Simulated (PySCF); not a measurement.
PySCF 2.14 output of a UHF calculation on a single atom or ion in def2-QZVPPD with the def2 core potential (60 electrons), with scalar relativity through the core potential:

```
SCF conv_tol = 1e-09
number electrons alpha = 13  beta = 10
cycle= 1 E= -236.459905256786  delta_E= -3e-09  |g|= 2.07e-05  |ddm|= 0.000169
cycle= 2 E= -236.459905257183  delta_E= -3.98e-10  |g|= 7.59e-06  |ddm|= 6.2e-05
converged SCF energy = -236.459905257183  <S^2> = 3.7547346  2S+1 = 4.0023666
```

The run itself started from symmetry-adapted Hartree-Fock orbitals and held the occupation by maximum overlap, so the iterations belong to that start.

Task: Which element, charge and spin multiplicity is this?

Result: Po⁺ (polonium, charge +1), multiplicity 4; the state was [Xe] 4f14 5d10 6s2 6p3, high-spin 4S determinant.

Energies and moments cover only the electrons outside the core potential. Spin-orbit coupling, which splits the p, d and f shells strongly at this Z, is absent. Spin-orbit coupling is strong in this species (close to jj coupling), so the high-spin LS determinant is a model state, not a physical level.
